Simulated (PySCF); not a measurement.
Several molecules and their computed UV-vis stick spectra, shuffled. Method used: PySCF, TDDFT CAM-B3LYP/def2-SVPD, vertical, gas phase, core orbitals frozen in the response. Geometries: GFN2-xTB; one conformer of each isolated species. Triplets are in the Tamm–Dancoff approximation.

A. `O([C@]1([SiH3])C[SiH2]1)[SiH3]`
B. `N#C[C@@]1(F)SC(F)=C[C@H]1F`
C. `c1ccc(cc1Cl)N`
D. `[SiH3][SiH2]C1CCC1`
E. `[SiH3]CC1=C[SiH2]C1`

Lowest singlet levels (six at most, fewer where fewer were computed) with oscillator strengths:

1. 6.40 eV (f 0.265); 6.47 eV (f 0.045); 6.60 eV (f 0.013); 6.81 eV (f 0.000); 7.03 eV (f 0.000); 7.20 eV (f 0.001); T1 4.23 eV
2. 4.72 eV (f 0.002); 5.55 eV (f 0.076); 6.43 eV (f 0.029); 6.82 eV (f 0.068); 7.19 eV (f 0.014); 7.23 eV (f 0.004); T1 3.96 eV
3. 5.55 eV (f 0.096); 5.70 eV (f 0.117); 6.09 eV (f 0.011); 6.42 eV (f 0.050); 6.58 eV (f 0.004); 6.68 eV (f 0.011); T1 4.43 eV
4. 6.88 eV (f 0.041); 7.05 eV (f 0.011); 7.37 eV (f 0.019); 7.70 eV (f 0.017); 7.71 eV (f 0.008); 7.88 eV (f 0.211); T1 6.12 eV
5. 4.86 eV (f 0.047); 5.61 eV (f 0.085); 5.76 eV (f 0.016); 6.32 eV (f 0.000); 6.49 eV (f 0.267); 6.53 eV (f 0.310); T1 3.89 eV

Task: Match each spectrum to its molecule.

Result: 1 = E, 2 = B, 3 = A, 4 = D, 5 = C.
- A: S1 at 5.55 eV, HOMO→LUMO+1 (51%), HOMO→LUMO (37%); Löwdin shares by element: HOMO carbon 37%, silicon 24% or more, oxygen 19% (atoms not listed hold the other 20%); LUMO silicon 36% or more, hydrogen 21% or more, carbon 11% or more (atoms not listed hold the other 32%); HOMO -7.67 and LUMO 0.79 eV.
- B: S1 at 4.72 eV, HOMO→LUMO (90%); Löwdin shares by element: HOMO carbon 41% or more, sulfur 41% (atoms not listed hold the other 17%); LUMO sulfur 47%, carbon 26% or more, nitrogen 8% (atoms not listed hold the other 19%); HOMO -9.01 and LUMO -0.46 eV.
- C: S1 at 4.86 eV, HOMO→LUMO (86%), HOMO-1→LUMO+1 (11%); Löwdin shares by element: HOMO carbon 45% or more, nitrogen 25% (atoms not listed hold the other 31%); LUMO carbon 70% or more (atoms not listed hold the other 30%); HOMO -7.40 and LUMO 0.64 eV.
- D: S1 at 6.88 eV, HOMO→LUMO (78%), HOMO-1→LUMO (11%); Löwdin shares by element: HOMO carbon 35% or more, silicon 33% (atoms not listed hold the other 32%); LUMO silicon 54%, hydrogen 13% or more (atoms not listed hold the other 33%); HOMO -9.10 and LUMO 0.84 eV.
- E: S1 at 6.40 eV, HOMO→LUMO (70%); Löwdin shares by element: HOMO carbon 75% (atoms not listed hold the other 25%); LUMO carbon 30% or more, silicon 28% (atoms not listed hold the other 42%); HOMO -8.28 and LUMO 1.02 eV.
B and C have S1 within 0.14 eV of each other; their strongest listed levels stand at 5.55 eV (f 0.076) and 6.53 eV (f 0.310).

Cost: 5 timed runs behind this (TDDFT CAM-B3LYP/def2-SVPD; inputs of 12 to 18 atoms) needed 45 s to 2.6 min of wall time each (median 80 s), on one thread of Arm Neoverse N1 or Intel Xeon at 2.5 GHz (where recorded). Some hosts were shared with other jobs, which can slow a run.
